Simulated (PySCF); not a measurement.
PySCF input:

```python
from pyscf import gto, scf, dft

mol = gto.M(
    atom='''
    Si   -1.18640443   -0.20778271    0.29922108
    P     1.10210299    0.18323999   -0.27539270
    H    -1.66743176    0.52361770   -0.97018141
    H    -1.23077553    1.07940623    1.14709630
    H     1.28795047   -0.97616809   -1.08835501
    H     1.68837388   -0.46649774    0.85323543
    ''',
    basis='def2-tzvpd',
    charge=-1,
    spin=0,
    verbose=4,
)

mf = dft.RKS(mol, xc='pw6b95').density_fit(auxbasis='def2-universal-jkfit')
mf.grids.level = 3
mf.conv_tol = 1e-9
mf.max_cycle = 100
mf.max_memory = 1500
mf.kernel()
if not mf.converged:
    mf = mf.newton()
    mf.kernel(mf.make_rdm1())
mf.analyze()
```

Problem. Which total energy does the run end on?

Solution. -633.82546 Eh (PW6B95/def2-TZVPD).

It need not be the lowest isomer of its formula. Whether it binds its extra electron was not tested at this geometry.
